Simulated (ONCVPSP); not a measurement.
# gold: ONCV pseudisation with PBE, scalar-relativistic reference atom.

| Quantity | Value |
| --- | --- |
| Element | gold |
| Generator | ONCVPSP 4.0.1 |
| Type | optimised norm-conserving Vanderbilt (ONCV) |
| Functional | PBE |
| Relativity | scalar-relativistic |
| Frozen core | [Xe] 4f14 |
| Valence charge | 11 |
| Reference configuration | 5d10 6s0.5 (charge +0.5) |
| Partial waves | 6s: rc 2.30 bohr, ncon 3, nbas 5, qcut 2.8 1/bohr, 2 projectors, debl 0.6 Ha; p scattering state at 0.07 Ha: rc 2.35 bohr, ncon 3, nbas 7, qcut 3.9 1/bohr, 2 projectors, debl 2.9 Ha; 5d: rc 1.85 bohr, ncon 3, nbas 7, qcut 8.6 1/bohr, 2 projectors, debl 0.7 Ha |
| Local potential | polynomial inside 1.30 bohr (lpopt 3, dvloc0 0 Ha) |
| Core correction | Teter function, fcfact 5, rcfact 1.2 |

Does this generation succeed?

No. ONCVPSP 4.0.1 stopped with "test_data: must have ncon+3 <= nbas <= ncon+5, l= 0": the input breaks a rule of the program on the basis size: nbas must lie between ncon + 3 and ncon + 5.

Time and hardware: the ONCVPSP run behind this lasted 0.01 s of wall time on one thread (processor not recorded).
